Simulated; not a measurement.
`[SiH3][SiH2][CH2][GaH2]` + `O[SiH2]S` → `[SiH3][SiH2]O[SiH2]S` + `[CH3][GaH2]`  (ligand exchange at the Si–C bond)

Gas-phase electronic energies from the program, PBE0-D4/def2-TZVP geometries. CCSD(T)/CBS adds triple-zeta CCSD(T) − MP2 to the extrapolated MP2 energy (def2 sets, frozen cores). DFT in def2-TZVPP. For Ga outer-core shells are correlated without core-valence functions, which leaves a few kJ/mol of doubt a bond. Scalar relativity is left out up to krypton. One conformer a species, not always the lowest.

Problem. Is it downhill or uphill in electronic energy at CCSD(T)/CBS, and by how much? (Estimate.)

Solution. The calculation gave: Downhill: ΔE = -0.88 eV.

Problem. What do these levels give: PBE-D4, ωB97X-V, r2SCAN, MP2/def2-QZVPP, SCS-MP2/def2-QZVPP, CCSD/CBS(def2)? (Estimate.)

Solution. The program gave: PBE-D4 -0.77, ωB97X-V -0.92, r2SCAN -0.86, MP2/def2-QZVPP -0.88, SCS-MP2/def2-QZVPP -0.93, CCSD/CBS(def2) -0.91 eV.

Largest T1 diagnostic among the species: 0.013.

From PBE to PBE0 (25 % exact exchange), in def2-TZVPP and without D4, ΔE moves by −0.04 eV. The D4 term adds −0.04 eV with B3LYP and −0.02 eV with PBE0; it sums over pairs of atoms, weighted by their polarisabilities, and B3LYP, whose exchange is more repulsive, gets the larger term.

B3LYP here is the variant with VWN-RPA as its local correlation; programs differ in this.

Wall-clock times of runs on species here (7 to 13 atoms): PBE-D4/def2-TZVPP single point (4 runs), 1.6 to 4 s each; wB97X-V/def2-TZVPP single point (4 runs), 5.5 to 14 s each; PBE0-D4/def2-TZVP relaxation (4 runs), 9.5 to 73 s each; CCSD(T)/def2-TZVPP single point (4 runs), 17 s to 16 min each. They ran on 2 to 4 threads of AMD EPYC 7571 or Arm Neoverse V1 (where recorded). Some hosts were shared, so the times are rough. The program was a development build.
